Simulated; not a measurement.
The neptunium ion Np9+, 84 electrons, occupied as [Hg] 5f1 6p3. All-electron calculation, non-relativistic Kohn-Sham, LDA (Slater exchange, Perdew-Wang correlation), spin-unpolarised, spherical densities, point nucleus; relativity is left out, which matters for an element this heavy. Program: a radial shooting solver on a logarithmic mesh with Libxc functionals. Some entries of the table are withheld. Estimate them.

orbital,occ.,eigenvalue (hartree),r(max) (bohr)
1s,2,-3778.112,0.01080
2s,2,-660.6946,0.05843
2p,6,-639.7491,0.04519
3s,2,-170.6576,0.1578
3p,6,-160.3604,0.1478
3d,10,-141.0612,0.1151
4s,2,-46.78256,0.3438
4p,6,-42.01421,0.3403
4d,10,-33.10412,0.3274
4f,14,(1),0.2768
5s,2,(2),0.7028
5p,6,-11.95076,(3)
5d,10,-8.64316,0.7726
6s,2,-5.31218,1.415
5f,1,-4.76110,0.9112
6p,3,-4.65864,(4)

Answer. 
(1) 4f eigenvalue (hartree): -20.74714
(2) 5s eigenvalue (hartree): -13.82747
(3) 5p r(max) (bohr): 0.7230
(4) 6p r(max) (bohr): 1.504

Run time: the run behind this took 0.11 s of wall time on one thread (processor not recorded).
